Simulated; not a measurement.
Computed with an electronic-structure code on PBE0-D4/def2-TZVP structures; ΔE is electronic, products minus reactants. CBS: MP2 limit from def2 TZ/QZ plus the TZ coupled-cluster correction, frozen cores. Functionals use def2-TZVPP. B3LYP here is the variant with VWN-RPA as its local correlation; programs differ in this. For Ga outer-core shells are correlated without core-valence functions, which leaves a few kJ/mol of doubt a bond. Scalar relativity is left out up to krypton. One conformer a species, not always the lowest.

Consider the redistribution: `C[O][Ga]([NH2])[F]` + `[NH2][Ga]([NH2])[SH]` → `[NH2][Ga]([F])[SH]` + `C[O][Ga]([NH2])[NH2]`.

```tsv
level	ΔE (kJ/mol)	difference from CCSD(T)/CBS
r2SCAN-D4	-1.3	-1.0
PBE0-D4	-1.2	-0.9
B3LYP-D4	-1.3	-1.0
B2PLYP	-0.1	0.2
PBE	-1.3	-1.0
r2SCAN	-1.2	-0.9
PBE0	-1.0	-0.7
B3LYP	-1.0	-0.7
HF/def2-TZVPP	0.5	0.8
MP2/def2-TZVPP	1.3	1.6
SCS-MP2/def2-TZVPP	1.3	1.6
CCSD(T)/def2-TZVPP	0.4	0.7
HF/def2-QZVPP	0.7	1.0
SCS-MP2/def2-QZVPP	1.0	1.3
HF/CBS(def2)	0.7	1.0
CCSD/CBS(def2)	-0.3	0.0
CCSD(T)/CBS	-0.3	0
```

Largest T1 diagnostic among the species: 0.013.

CCSD(T)/CBS has its own doubt, a few kJ/mol and more with outer-core shells, so smaller differences from it don't rank the levels.

Wall times of runs on species here (7 to 12 atoms): PBE0-D4/def2-TZVPP single point (4 runs), 2.9 to 12 s each on 2 to 4 threads; PBE0-D4/def2-TZVP vibrational analysis (2 runs), 2 to 8.5 min each on 4 threads. They ran on various AMD EPYC, Arm Neoverse and Intel Xeon processors. The hosts were shared, and the program was a development build.
